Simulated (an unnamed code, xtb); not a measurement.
One start relaxed at several levels (xtb for GFN2-xTB, else the unnamed code in def2-TZVP; the unnamed code runs unrestricted): C3H9B2, drawn as BB[C@H]([CH2])C.

```xyz
14

B      0.1445     1.9614    -0.9169
C     -1.2835    -0.3066     1.1180
C      1.0306    -1.0180     0.4052
C     -0.3976    -0.7132    -0.0579
B     -0.4198     0.4204    -1.1903
H      0.5776     2.2584     0.1410
H      0.1116     2.7623    -1.7841
H     -1.3976    -1.1513     1.8304
H     -0.8697     0.5750     1.6540
H      1.0199    -1.8489     1.1425
H      1.6570    -1.3320    -0.4576
H      1.4942    -0.1279     0.8827
H     -0.8239    -1.6365    -0.5058
H     -0.8433     0.1564    -2.2611
```
Charge 0, spin multiplicity 2.

Bonds are judged by distance (1.2 times the sum of covalent radii, 1.32 for bridging hydrogen, 1.5 where pieces are held stiffly; atoms across a flat four-ring of two O, N, S or halogen bridges, and doubly bridged s-block atoms, are not joined).

The multiplicity alone is fixed; the levels may sit in different spatial states.

```csv
level,first stationary point,lowering from it (kcal/mol),final structure,point group,B–B bonds (Å),B–C bonds (Å),C–C bonds (Å),lowest mode (cm⁻¹),"rough cost (core-s, shared machine)"
GFN2-xTB,minimum,0.0,"formed C–B (bonds: 1 B–B, 2 B–C, 3 B–H, 2 C–C, 6 C–H)",C1,1.640,1.679 to 1.715,1.439 to 1.499,106,-
PBE-D3(BJ),minimum,0.0,"formed B–C, C–B (bonds: 1 B–B, 3 B–C, 3 B–H, 2 C–C, 6 C–H)",C1,1.723,1.525 to 1.777,1.531 to 1.564,168,900
```

GFN2-xTB: Another start of this set ends 20.6 kcal/mol lower at this level (bonds 3 B–C, 4 B–H, 2 C–C, 5 C–H; C1).
GFN2-xTB: This xTB method has no spin polarisation; the multiplicity only sets the occupations.
PBE-D3(BJ): Another start of this set ends 18.7 kcal/mol lower at this level (bonds 1 B–B, 4 B–C, 4 B–H, 1 C–C, 6 C–H; C1).
PBE-D3(BJ): At the end point <S²> = 0.75.
